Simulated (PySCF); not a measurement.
Run record: EPR job, `C1[C]([C@@H](CF)C1)C` [radical].

Computed with UKS B3LYP, pcH-1 on C F H, non-relativistic, mean-field spin-orbit, GIAO (PySCF 2.14.0). Geometry: GFN2-xTB. The command runs a driver script over a list of jobs; the input below is this job's line of settings and its coordinates in Å.

Command:
```bash
OMP_NUM_THREADS=1 python probes_run.py task.json out
```

Input:
```
{"job": {"kind": "epr", "basis": "pcH-1"}, "charge": 0, "multiplicity": 2}
C      1.881742    -0.939161     0.323612
C      0.733651    -0.031629     0.158821
C      0.597128     1.444682     0.298591
C     -0.755943     1.342763    -0.432945
C     -0.558868    -0.183636    -0.572782
C     -1.601719    -1.057975     0.120572
F     -2.788027    -1.048322    -0.575430
H      1.546045    -1.947782     0.567303
H      2.538466    -0.579854     1.114701
H      2.481069    -1.013137    -0.594271
H      1.360437     2.037344    -0.216864
H      0.538918     1.817703     1.326099
H     -1.616315     1.622696     0.169990
H     -0.798054     1.873988    -1.380148
H     -0.473207    -0.533567    -1.610336
H     -1.271089    -2.101135     0.165288
H     -1.821232    -0.690949     1.127888
```

Output:
```
UKS, coarse grid
  cycle   1  E = -334.36774187  |g| = 4.23e-01
  cycle   2  E = -334.32619912  |g| = 5.74e-01
  cycle   3  E = -334.44030059  |g| = 5.35e-02
  cycle   4  E = -334.44103211  |g| = 3.17e-02
  cycle   5  E = -334.44146171  |g| = 5.67e-03
  cycle   6  E = -334.44147670  |g| = 2.97e-03
  cycle   7  E = -334.44148118  |g| = 9.15e-04
UKS, final grid
  cycle   1  E = -334.44150862  |g| = 1.07e-03
  cycle   2  E = -334.44150822  |g| = 1.47e-03
  cycle   3  E = -334.44150917  |g| = 1.07e-04
  cycle   4  E = -334.44150918  |g| = 7.14e-05
  cycle   5  E = -334.44150918  |g| = 2.32e-05
E = -334.44150918 Eh   <S^2> = 0.7543 (exact 0.7500)
g shifts (ppm)      1          2          3
  rmc          -143       -143       -143
  gc              4         30         26
  oz_so         -11        593        795
  total        -151        480        678
hyperfine (MHz)  atom isotope    a_iso     a_fc   dipolar eigenvalues
    0   13C     -28.73     -28.73     -1.97     -0.41      2.37
    1   13C     106.95     106.95    -79.71    -77.92    157.63
    2   13C     -33.54     -33.54     -2.61      0.07      2.53
    3   13C       5.00       5.00     -1.53     -1.28      2.81
    4   13C     -31.09     -31.09     -2.60     -0.30      2.90
    5   13C      74.59      74.59     -3.86     -3.50      7.37
    6   19F       3.68       3.68    -13.34    -10.88     24.22
    7    1H      48.62      48.62     -4.61     -4.57      9.18
    8    1H      24.03      24.03     -4.77     -4.19      8.96
    9    1H     141.88     141.88     -4.69     -3.33      8.03
   10    1H     107.39     107.39     -4.24     -3.08      7.32
   11    1H     113.36     113.36     -4.73     -4.02      8.75
   12    1H      -2.20      -2.20     -2.51     -2.39      4.90
   13    1H      -4.50      -4.50     -2.47     -2.21      4.68
   14    1H      99.55      99.55     -4.26     -3.06      7.32
   15    1H      -2.88      -2.88     -3.40     -2.24      5.63
   16    1H      -3.62      -3.62     -4.80     -1.81      6.61
```

rmc, gc and oz_so are the mass-correction, gauge-correction and orbital-Zeeman/spin–orbit parts of the g shift along its three principal axes; a_iso is the isotropic hyperfine coupling and a_fc its Fermi-contact part. Atoms in this output count from 0.

Get g_iso from the total shifts.

Their mean is 336 ppm; added to g_e = 2.002319 it gives 2.00265.

How far is ⟨S²⟩ from the pure-spin value?

S = 0.5 gives S(S+1) = 0.75; the run has 0.7543, 0.0043 more.

In short: ⟨S²⟩ 0.754; g_iso 2.0027.

One conformer (not necessarily the lowest) at the GFN2-xTB geometry, without solvent, vibrations or thermal averaging.

On one thread, Arm Neoverse V2 (aarch64), no GPU, on a shared host, this took 52 s (with the writing of density and orbital grids) and 1.0 GiB of memory at its peak.
Labels such as C1 count atoms from 1, the log's own numbers from 0.
